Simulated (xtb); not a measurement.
xtb input:

```bash
xtb mol.xyz --gfn 2 --ohess tight --chrg 0 --uhf 1
```
mol.xyz:
```
7

O     -0.45615000    -0.01667137    -1.52820337
B     -0.66936860    -0.01973287    -0.23339449
O     -1.76142623    -0.04332492     0.54432625
P      1.28365590     0.02899319     0.52812476
H     -1.54421443    -0.07475130     1.47263886
H      1.85418997    -1.02279638    -0.23513380
H      1.83229600     1.07515858    -0.21474253
```

Task: Which total energy does the run end on?

Result: -13.44422 Eh (GFN2-xTB). The B–P bond opens during the optimisation, so this is the energy of a loose complex of HOBO (nearly linear O–B–O) and a PH2 radical, not of the bonded starting structure.
